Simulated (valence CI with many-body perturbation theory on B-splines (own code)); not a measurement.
**Md XXXI in brief**

Method: relativistic CI+MBPT: three valence electrons over a frozen Dirac-Fock core [Xe] 4f14, a basis of 7 s, 7 p, 8 d, 6 f, 4 g, 1 h functions for each j, with the one-electron correlation potential Σ1, the two-electron term Σ2, the three-electron term Σ3, Breit, model QED; selected CI, second order for the rest, scaled by the run's own slope (own B-spline code, finite nucleus).

The last digits are not significant, and no measured levels were compared; by estimate large intervals hold to a few tenths of a per cent, small ones and those within an open d or f shell to about a per cent. Only levels of the ground parity were solved; by the run's estimate the other parity begins above the list, which can be wrong where configurations are misplaced.

Levels are named by their leading jj configuration (3d3/2^4 stands for four electrons in 3d with j = 3/2), which in mixed levels can hold well under half, so a name can repeat and another be missing.

Rates and lifetimes use the calculated energies. Strong lines usually hold to 10 to 20 %, long lifetimes can be off by a factor of two.

Question: What is the ground level?

Answer: (5d3/2^3) J=3/2, composition 44 % 5d³ ⁴F + 40 % 5d³ ²D + 11 % 5d³ ²P, g = 0.732.

Question: How well does LS coupling describe the low levels?

Answer: Among the lowest 19 levels the leading LS term, summed over configurations, holds 57 % on average. For single configurations the figures are 57 % in LS and 98 % in jj coupling. Terms mix most in the J = 3/2 level at 159630 cm⁻¹, where the leading one holds 38 %.

Question: What is the ionisation energy?

Answer: 921.75 eV; NIST lists 920 ± 4 eV (theoretical).

Cost: the calculation behind this took 64 s of wall time on one thread of Arm Neoverse V1. The host was shared with other jobs, which can slow a run.
